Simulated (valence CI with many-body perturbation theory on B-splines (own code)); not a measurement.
**E1 line list for Ac82+**

Method: relativistic CI+MBPT: five valence electrons over a frozen Dirac-Fock core [He], a basis of 11 s, 11 p, 10 d, 8 f, 5 g, 2 h functions for each j, with the one-electron correlation potential Σ1 (screened to all orders), the two-electron term Σ2, the three-electron term Σ3, Breit, model QED; selected single and double excitations, second order for the rest, scaled by the run's own slope (own B-spline code, finite nucleus).

No measured spectrum was set against this ion. As an estimate, large intervals hold to a few tenths of a per cent, small ones and those within an open d or f shell to about a per cent. Among the levels kept, up to 8600 cm⁻¹ of a level comes from second order outside the variational space, and about a tenth of that is noise between levels of different J, which matters for small intervals.

Lines 151 to 200 of 600 in falling wavelength, among levels below 174350 × 10³ cm⁻¹, chosen from the strongest by gf and those to the six lowest levels. Wavelengths and rates use the calculated energies. Electric multipoles are in the length gauge, E1 and E2 with the static RPA response of the core. Weak lines are less certain than strong ones. Lines between different terms over intervals too small for the method are left out, as are lines whose strength nearly cancels. The highest levels of a list are the least certain.

Levels are named by their leading jj configuration (3d3/2^4 stands for four electrons in 3d with j = 3/2), which in mixed levels can hold well under half, so a name can repeat and another be missing. Letters in brackets count levels of one name in rising energy.

```tsv
λ vac (nm)	Upper	Lower	A (s⁻¹)	log gf	Branch %
1.083	(2s^2 2p3/2^2 3p3/2) J=3/2 [b]	(2s^2 2p3/2^2 3s) J=1/2	8.89e+12	-0.20	34.2
1.082	(2s 2p1/2 2p3/2^2 3p3/2) J=5/2 [e]	(2s 2p1/2 2p3/2^2 3s) J=3/2 [d]	1.12e+12	-0.93	0.5
1.082	(2s 2p1/2^2 2p3/2 3p3/2) J=3/2 [b]	(2s 2p1/2^2 2p3/2 3s) J=3/2 [b]	4.49e+12	-0.50	0.9
1.080	(2s^2 2p1/2^2 3p3/2) J=3/2	(2s^2 2p1/2^2 3s) J=1/2	1.03e+13	-0.14	69.1
1.080	(2s 2p1/2 2p3/2^2 3p3/2) J=3/2 [e]	(2s 2p1/2 2p3/2^2 3s) J=3/2 [b]	3.27e+12	-0.64	0.6
1.078	(2s^2 2p1/2 2p3/2 3p3/2) J=3/2 [b]	(2s^2 2p1/2 2p3/2 3s) J=3/2 [b]	3.02e+12	-0.68	21.6
1.077	(2s 2p1/2 2p3/2^2 3p3/2) J=5/2 [b]	(2s 2p1/2 2p3/2^2 3s) J=5/2 [b]	6.41e+12	-0.17	0.6
1.077	(2s 2p1/2^2 2p3/2 3p3/2) J=3/2 [a]	(2s 2p1/2^2 2p3/2 3s) J=5/2	1.89e+12	-0.88	0.2
1.076	(2s 2p1/2 2p3/2^2 3p3/2) J=5/2 [e]	(2s 2p1/2 2p3/2^2 3s) J=3/2 [b]	6.23e+12	-0.19	2.8
1.070	(2s^2 2p1/2 2p3/2 3p3/2) J=5/2 [b]	(2s^2 2p1/2 2p3/2 3s) J=3/2 [b]	5.18e+12	-0.27	30.2
1.070	(2s 2p1/2^2 2p3/2 3p3/2) J=3/2 [b]	(2s 2p1/2^2 2p3/2 3s) J=1/2	5.79e+12	-0.40	1.2
1.065	(2s^2 2p1/2 2p3/2 3p3/2) J=3/2 [b]	(2s^2 2p1/2 2p3/2 3s) J=1/2	3.27e+12	-0.65	23.3
1.064	(2s 2p1/2^2 2p3/2 3p3/2) J=1/2 [b]	(2s 2p1/2^2 2p3/2 3s) J=1/2	8.33e+12	-0.55	5.9
1.062	(2s^2 2p1/2 2p3/2 3p3/2) J=5/2 [b]	(2s^2 2p1/2 2p3/2 3s) J=5/2	5.40e+12	-0.26	31.5
1.059	(2s 2p1/2 2p3/2^2 3p3/2) J=3/2 [b]	(2s 2p1/2 2p3/2^2 3s) J=3/2 [a]	2.57e+12	-0.76	0.2
1.056	(2s 2p1/2^2 2p3/2 3p3/2) J=5/2 [a]	(2s 2p1/2^2 2p3/2 3s) J=5/2	5.57e+12	-0.25	0.8
1.053	(2s^2 2p1/2 2p3/2 3p3/2) J=3/2 [b]	(2s^2 2p1/2 2p3/2 3s) J=3/2 [a]	3.63e+12	-0.62	25.9
1.051	(2s 2p1/2 2p3/2^2 3p3/2) J=1/2 [d]	(2s 2p1/2 2p3/2^2 3s) J=3/2 [d]	3.61e+12	-0.92	0.8
1.048	(2s^2 2p3/2^2 3p3/2) J=3/2 [a]	(2s^2 2p3/2^2 3s) J=3/2	8.01e+12	-0.28	25.6
1.047	(2s 2p1/2 2p3/2^2 3p3/2) J=3/2 [f]	(2s 2p1/2 2p3/2^2 3s) J=3/2 [c]	6.65e+12	-0.36	1.5
1.043	(2s 2p1/2 2p3/2^2 3p3/2) J=5/2 [b]	(2s 2p1/2 2p3/2^2 3s) J=7/2	2.51e+12	-0.61	0.3
1.043	(2s 2p1/2 2p3/2^2 3p3/2) J=1/2 [d]	(2s 2p1/2 2p3/2^2 3s) J=1/2 [b]	5.22e+12	-0.77	1.2
1.042	(2s^2 2p1/2 2p3/2 3p3/2) J=1/2 [b]	(2s^2 2p1/2 2p3/2 3s) J=3/2 [b]	8.98e+12	-0.53	37.4
1.035	(2s^2 2p3/2^2 3p3/2) J=3/2 [a]	(2s^2 2p3/2^2 3s) J=5/2	2.08e+12	-0.87	6.6
0.6295	(2s^2 2p1/2^2 5p1/2) J=1/2	(2s^2 2p1/2^2 4d3/2) J=3/2	2.54e+13	-0.52	13.3
0.6248	(2s^2 2p1/2^2 5s) J=1/2	(2s^2 2p1/2^2 4p3/2) J=3/2	5.03e+13	-0.23	19.6
0.5982	(2s^2 2p1/2^2 5p3/2) J=3/2	(2s^2 2p1/2^2 4d5/2) J=5/2	1.29e+13	-0.56	12.8
0.5858	(2s^2 2p1/2^2 5g7/2) J=7/2	(2s^2 2p1/2^2 4f7/2) J=7/2	7.07e+12	-0.54	3.4
0.5820	(2s^2 2p1/2^2 5g9/2) J=9/2	(2s^2 2p1/2^2 4f7/2) J=7/2	2.01e+14	1.01	97.8
0.5742	(2s^2 2p1/2^2 5f5/2) J=5/2	(2s^2 2p1/2^2 4d5/2) J=5/2	8.28e+12	-0.61	2.3
0.5732	(2s^2 2p1/2^2 5g7/2) J=7/2	(2s^2 2p1/2^2 4f5/2) J=5/2	1.98e+14	0.89	94.4
0.5679	(2s^2 2p1/2^2 5f7/2) J=7/2	(2s^2 2p1/2^2 4d5/2) J=5/2	1.22e+14	0.67	34.1
0.5528	(2s^2 2p1/2^2 5d3/2) J=3/2	(2s^2 2p1/2^2 4p3/2) J=3/2	1.24e+13	-0.64	4.1
0.5474	(2s^2 2p1/2^2 5f5/2) J=5/2	(2s^2 2p1/2^2 4d3/2) J=3/2	1.15e+14	0.49	31.4
0.5395	(2s^2 2p1/2^2 5d5/2) J=5/2	(2s^2 2p1/2^2 4p3/2) J=3/2	6.62e+13	0.24	9.1
0.5168	(2s^2 2p1/2^2 5s) J=1/2	(2s^2 2p1/2^2 4p1/2) J=1/2	1.46e+13	-0.93	5.7
0.4987	(2s^2 2p1/2^2 5p1/2) J=1/2	(2s^2 2p1/2^2 4s) J=1/2	4.31e+13	-0.49	22.5
0.4665	(2s^2 2p1/2^2 5d3/2) J=3/2	(2s^2 2p1/2^2 4p1/2) J=1/2	4.21e+13	-0.26	13.8
0.4601	(2s^2 2p1/2^2 5p3/2) J=3/2	(2s^2 2p1/2^2 4s) J=1/2	1.77e+13	-0.65	17.6
0.3291	(2s 2p1/2 2p3/2^2 3d5/2) J=9/2 [a]	(2s^2 2p1/2 2p3/2 3d5/2) J=7/2 [a]	1.55e+13	-0.60	78.7
0.3291	(2s 2p1/2 2p3/2^2 3p3/2) J=7/2 [a]	(2s^2 2p1/2 2p3/2 3p3/2) J=5/2 [a]	1.76e+13	-0.64	19.6
0.3290	(2s 2p1/2 2p3/2^2 3d5/2) J=9/2 [b]	(2s^2 2p1/2 2p3/2 3d5/2) J=7/2 [b]	9.54e+12	-0.81	29.7
0.3289	(2s 2p1/2 2p3/2^2 3p3/2) J=7/2 [b]	(2s^2 2p1/2 2p3/2 3p3/2) J=5/2 [b]	1.41e+13	-0.74	4.2
0.3289	(2s 2p1/2 2p3/2^2 3s) J=5/2 [a]	(2s^2 2p1/2 2p3/2 3s) J=3/2 [a]	2.00e+13	-0.71	10.5
0.3281	(2s 2p1/2 2p3/2^2 3d3/2) J=5/2 [a]	(2s^2 2p1/2 2p3/2 3d3/2) J=3/2 [a]	1.30e+13	-0.90	1.6
0.3278	(2s 2p1/2 2p3/2^2 3p1/2) J=5/2 [a]	(2s^2 2p1/2 2p3/2 3p1/2) J=3/2 [a]	1.91e+13	-0.73	2.3
0.3274	(2s 2p1/2 2p3/2^2 3d3/2) J=7/2 [a]	(2s^2 2p1/2 2p3/2 3d3/2) J=5/2 [a]	1.45e+13	-0.73	1.0
0.3268	(2s 2p1/2 2p3/2^2 3d5/2) J=11/2	(2s^2 2p1/2 2p3/2 3d5/2) J=9/2	1.65e+13	-0.50	97.5
0.3266	(2s 2p1/2 2p3/2^2 3s) J=7/2	(2s^2 2p1/2 2p3/2 3s) J=5/2	1.99e+13	-0.59	8.2
0.3264	(2s 2p1/2 2p3/2^2 3p1/2) J=5/2 [b]	(2s^2 2p1/2 2p3/2 3p1/2) J=3/2 [b]	1.81e+13	-0.76	2.4
```

Time and hardware: the run behind this took 2.4 min on one thread of Arm Neoverse V1. The host was shared, so the time is rough.
